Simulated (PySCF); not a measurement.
Some computed properties have been withheld. Give your best values.

Trimethyl phosphate, C3H9O4P.
Numbering: `[CH3:1][O:2][P:3](=[O:4])([O:5][CH3:6])[O:7][CH3:8]` (hydrogens: H9, H10, H11 on C1; H12, H13, H14 on C6; H15, H16, H17 on C8)

Conformer (atom-mapped SMILES and torsion angles): `[CH3:1][O:2][P:3](=[O:4])([O:5][CH3:6])[O:7][CH3:8]`: C1–O2–P3–O4 -42°, O2–P3–O5–C6 81°, O2–P3–O7–C8 -170°.

```csv
property,level,value
"rotational constants A, B, C",PBE0-D3(BJ)/def2-SVP,"1.854, 1.822, 1.189 GHz"
dipole moment,CAM-B3LYP/def2-SVPD,1.03 D
HOMO energy,CAM-B3LYP/def2-SVPD,?
LUMO energy,CAM-B3LYP/def2-SVPD,1.11 eV
lowest singlet excitation,TDDFT CAM-B3LYP/def2-SVPD,?
strongest line among the 10 lowest singlet transitions,TDDFT CAM-B3LYP/def2-SVPD,?
lowest triplet excitation (Tamm–Dancoff),TDA CAM-B3LYP/def2-SVPD,7.79 eV
static isotropic polarisability,CAM-B3LYP/def2-SVPD,73.2 au
vertical ionisation energy,ΔSCF CAM-B3LYP/def2-SVPD,?
electronic spatial extent ⟨r²⟩ about the centre of nuclear charge,CAM-B3LYP/def2-SVPD,1142 bohr²
13C chemical shifts (computed TMS as zero) by class,GIAO KT3/pcSseg-1,53.4 (C1/C6/C8) ppm
1H chemical shifts (computed TMS as zero) by class,GIAO KT3/pcSseg-1,3.68 (H9/H10/H11/H12/H13/H14/H15/H16/H17) ppm
"isotropic shieldings of nuclei other than C and H, by class",GIAO KT3/pcSseg-1,?
```

Electronic properties: PySCF, gas phase, density fitting. Geometry: PBE0-D3(BJ)/def2-SVP, one conformer, isolated molecule. NMR classes are plain means over equivalent atoms (diastereotopic ones count apart unless rotation or inversion swaps them), as if these changed places fast; in this geometry the members of some classes differ.

Problem. The strongest line among the 10 lowest singlet transitions?

Solution. S2 at 8.13 eV (152 nm, f = 0.043).

Problem. Give the lowest singlet excitation.

Solution. 8.10 eV (153 nm, f = 0.041).

Problem. What is the HOMO energy?

Solution. -9.98 eV.

Problem. The vertical ionisation energy?

Solution. 10.80 eV.

Problem. Give the isotropic shieldings of nuclei other than C and H, by class.

Solution. 202 (O4), 246 (O2/O5/O7), 334 (P3) ppm.

The principal polarisabilities are 64.0, 77.6 and 78.0 au; their mean is the isotropic value. The ΔSCF ionisation energy exceeds −ε(HOMO) by 0.82 eV with CAM-B3LYP. The vertical singlet–triplet gap S1 − T1 is 0.31 eV (TDDFT singlet less Tamm–Dancoff triplet). The polarisability is 10.85 Å³ as a volume (1 au = 0.148185 Å³), or 0.99 au for each of the 74 electrons. The largest Löwdin shares of the HOMO are 0.53 on O4, 0.19 on O5, 0.12 on O7 and 0.05 on P3. The dipole matches unit charges of opposite sign 0.22 Å apart (1 e·Å = 4.8032 D).

Wall-clock times with 17 atoms in the input: KT3/pcSseg-1 NMR shielding, 44 s; PBE0-D3(BJ)/def2-SVP geometry optimisation, 2.2 min; TDDFT CAM-B3LYP/def2-SVPD, 6.2 min. They ran on one thread of Intel Xeon Platinum 8375C. This isn't a like-for-like benchmark. The hosts were shared with other jobs.
